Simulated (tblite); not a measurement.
Species: C3H7F3O2Si2.
Atom-mapped SMILES: `[CH3:1][SiH2:2][Si@@H:3]([O:4][CH:5]=[O:6])[C:7]([F:8])([F:9])[F:10]` (hydrogens: H11, H12, H13 on C1; H14, H15 on Si2; H16 on Si3; H17 on C5)

The geometry is computed with GFN2-xTB (gas phase).

**Question.** List the bond lengths, angles and torsions at this level.

**Answer.** 
```csv
bond,length (Å)
C1–Si2,1.896
Si2–Si3,2.323
Si3–O4,1.677
O4–C5,1.309
C5=O6,1.195
Si3–C7,1.945
"C7–F8, C7–F10",1.347
C7–F9,1.352
"C1–H11, C1–H12, C1–H13",1.086
Si2–H14,1.473
Si2–H15,1.472
Si3–H16,1.466
C5–H17,1.101
```

Bonds in one row agree within 0.01 Å and their mean is given. A selection of angles:
```csv
angle,degrees
Si2–C1–H11,111.7
H11–C1–H12,107.5
C1–Si2–Si3,109.1
C1–Si2–H14,110.4
C1–Si2–H15,110.2
Si3–Si2–H14,110.0
Si3–Si2–H15,109.5
H14–Si2–H15,107.6
Si2–Si3–O4,111.8
Si2–Si3–C7,109.8
Si2–Si3–H16,128.1
O4–Si3–C7,97.2
O4–Si3–H16,102.9
C7–Si3–H16,102.6
Si3–O4–C5,121.3
O4–C5–O6,124.5
O4–C5–H17,111.5
O6–C5–H17,124.0
Si3–C7–F8,115.1
Si3–C7–F9,110.7
F8–C7–F9,105.9
```

Torsions: C1–Si2–Si3–O4 99° (anticlinal); Si2–Si3–O4–C5 -49° (synclinal); Si3–O4–C5–O6 2° (synperiplanar); Si2–Si3–C7–F8 -172° (antiperiplanar).

The 2 C–Si bonds span 1.896 Å (C1–Si2, drawn single) to 1.945 Å (Si3–C7, drawn single), a spread of 0.049 Å. Si3 (oxygen-bound silicon) has angles from 97.2° to 128.1°. Si2 (SiH2 silicon) is tetrahedral (angles from 107.6° to 110.4°). The C–O distances run from 1.195 Å (C5=O6, drawn double) to 1.309 Å (O4–C5, drawn single), a spread of 0.114 Å. Of the pairs four or more bonds apart, Si2···O6 is among the closest relative to their van der Waals radii: 3.26 Å, 90 % of the sum of Bondi's values.

Point group: C1 (no symmetry element, even within 0.4 Å). Its GFN2-xTB frequencies are all real (lowest 22 cm⁻¹). One conformer, not necessarily the lowest.

Wall times with 17 atoms in the input: GFN2-xTB harmonic vibrations run, 1.1 s; GFN2-xTB geometry optimisation, 2.6 s. They ran on one thread of Intel Xeon at 2.7 GHz. Each time covers all that its run computed. The hosts were shared, so the times are rough.
